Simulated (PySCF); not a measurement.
Mean harmonic wavenumber (cm⁻¹) of eight silicon and germanium compounds: PBE-D3(BJ) beside B3LYP-D3(BJ), computed with PySCF for isolated molecules in the bases named; differences from unrounded values. The eight are the first of their class met in an unordered collection, after screening for sound electronic states; none was chosen by its value. Each level has its own optimised geometry.

```csv
molecule,basis,B3LYP-D3(BJ)
"Cl2H2SeSi, SMILES [SeH][SiH](Cl)Cl",def2-SVP,757
"CH5ClFNSi, SMILES C(F)[Si@H](Cl)N",def2-SVP,1215
"CH₈O₂Si₂, SMILES [SiH3]O[SiH2]CO",def2-SVP,1184
"C₄H₈Si, SMILES C(=C(C)[SiH3])=C",def2-SVP,1314
"C₄H₅ClSi, SMILES ClC1=C[SiH2]C=C1",def2-SVP,1182
"C₂H₈FNSi₂, SMILES F[C@H]([SiH3])/N=C\[SiH3]",def2-SVP,1113
"Ge(F)2(Br)(NH2) (BrF2GeH2N), SMILES [NH2][Ge]([F])([F])[Br]",def2-SVP,915
"C3H7FSi, SMILES C=CC[SiH2]F",def2-SVP,1318
```

Q: Estimate the PBE-D3(BJ) values and say how PBE-D3(BJ) differs from B3LYP-D3(BJ) over the set. (The exact figures need the calculation; the answer reports its results.)

A: 
| molecule | PBE-D3(BJ) | difference |
|---|---|---|
| Cl2H2SeSi, SMILES [SeH][SiH](Cl)Cl | 734 | -23 |
| CH5ClFNSi, SMILES C(F)[Si@H](Cl)N | 1183 | -32 |
| CH₈O₂Si₂, SMILES [SiH3]O[SiH2]CO | 1148 | -36 |
| C₄H₈Si, SMILES C(=C(C)[SiH3])=C | 1276 | -38 |
| C₄H₅ClSi, SMILES ClC1=C[SiH2]C=C1 | 1147 | -35 |
| C₂H₈FNSi₂, SMILES F[C@H]([SiH3])/N=C\[SiH3] | 1075 | -38 |
| Ge(F)2(Br)(NH2) (BrF2GeH2N), SMILES [NH2][Ge]([F])([F])[Br] | 893 | -22 |
| C3H7FSi, SMILES C=CC[SiH2]F | 1281 | -37 |
PBE-D3(BJ) lies below B3LYP-D3(BJ) in 8 and above it in 0 of the eight; the mean signed difference is -33 and the largest -38 cm⁻¹.
